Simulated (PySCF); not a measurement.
# Telling isomers of C₄H₈O₃Si apart by NMR

Theoretical values (PySCF): coordinates at the GFN2-xTB level, PBE0/pcSseg-1 with gauge-including orbitals. In vacuum, no relativistic terms, rapidly exchanging positions averaged, one conformer.

δ = σ(ref) − σ, references computed at the same level: $^{1}$H and $^{13}$C against TMS. Where no couplings were computed, multiplicities follow the n + 1 count of equivalent neighbours, and m marks all less simple cases (inequivalent or close neighbours, rings, F or P nearby). Shifts are as computed. Against solution values, carbons near 30 ppm lie about +3 ppm off and those near 130 ppm about +5 ppm. Of 1309 compounds with measured shifts, 239 miss one by over three times the rms of a fit or turn the order of signals round; such compounds aren't used in these exercises.

(1) Tabulate the signals of `O=COC[SiH]1COC1`, `CC(=O)O[SiH2]C(C)=O`, `C=C(OC)C(=O)O[SiH3]`, `CC(=O)C(=O)CO[SiH3]`, `C[Si@H]1OCCC(=O)O1` and their relative energies.

(2) What is the quickest way to tell O=COC[SiH]1COC1 from CC(=O)C(=O)CO[SiH3]?

(3) What is the quickest way to tell C=C(OC)C(=O)O[SiH3] from CC(=O)C(=O)CO[SiH3]?

(4) What is the quickest way to tell O=COC[SiH]1COC1 from C[Si@H]1OCCC(=O)O1?

Results:

(1) 
```json
{"SMILES": "O=COC[SiH]1COC1", "carbon types": "1×CH 3×CH2", "δC": "172.1, 77.5, 57.2", "δH": "7.91 (s, 1H), 5.75 (m, 1H), 4.78 (m, 2H), 4.59 (m, 2H), 4.03 (d, 2H)", "E rel. (kcal/mol)": "91.4"}
{"SMILES": "CC(=O)O[SiH2]C(C)=O", "carbon types": "2×C 2×CH3", "δC": "241.4, 178.7, 41.8, 23.8", "δH": "4.75 (s, 2H), 2.75 (s, 3H), 2.18 (s, 3H)", "E rel. (kcal/mol)": "37.1"}
{"SMILES": "C=C(OC)C(=O)O[SiH3]", "carbon types": "2×C 1×CH2 1×CH3", "δC": "169.4, 161.1, 99.6, 56.6", "δH": "5.93 (br s, 1H), 4.87 (s, 3H), 4.61 (br s, 1H), 3.77 (s, 3H)", "E rel. (kcal/mol)": "62.2"}
{"SMILES": "CC(=O)C(=O)CO[SiH3]", "carbon types": "2×C 1×CH2 1×CH3", "δC": "204.3, 199.8, 72.1, 27.9", "δH": "5.02 (s, 2H), 4.95 (s, 3H), 2.47 (s, 3H)", "E rel. (kcal/mol)": "65.8"}
{"SMILES": "C[Si@H]1OCCC(=O)O1", "carbon types": "1×C 2×CH2 1×CH3", "δC": "169.7, 65.2, 42.5, 1.2", "δH": "5.23 (m, 1H), 4.42 (m, 1H), 4.40 (m, 1H), 2.71 (m, 1H), 2.40 (m, 1H), 0.32 (d, 3H)", "E rel. (kcal/mol)": "0.0"}
```

Energies are electronic energies at PBE0/pcSseg-1 on these geometries, without zero-point or thermal terms, each for the one conformer computed, which needn't be the lowest.

(2) Count the carbon signals: 3 against 4. The first has an ester carbonyl carbon (CH) at 172.1 ppm, the second a ketone carbonyl carbon (C) at 204.3 ppm. In the proton spectra the most deshielded non-exchanging signals are 7.91 (s, 1H) and 5.02 (s, 2H).

(3) Both give the same number of carbon signals, with the same numbers of each carbon type, so the positions decide. The first has an alkene carbon bearing oxygen (C) at 161.1 ppm, the second a ketone carbonyl carbon (C) at 204.3 ppm. Their most deshielded carbons lie at 169.4 and 204.3 ppm. In the proton spectra the most deshielded non-exchanging signals are 5.93 (br s, 1H) and 5.02 (s, 2H).

(4) Count the carbon signals: 3 against 4. The first has an ester carbonyl carbon (CH) at 172.1 ppm, the second a carbonyl carbon (C) at 169.7 ppm. In the proton spectra the most deshielded non-exchanging signals are 7.91 (s, 1H) and 5.23 (m, 1H).

Run times: 5 timed runs behind this (PBE0/pcSseg-1 NMR shielding; inputs of 16 atoms) needed 49 to 81 s of wall time each (median 57 s), on one thread of Arm Neoverse N1 or Intel Xeon at 2.5 GHz. The hosts were shared with other jobs, which can slow a run.
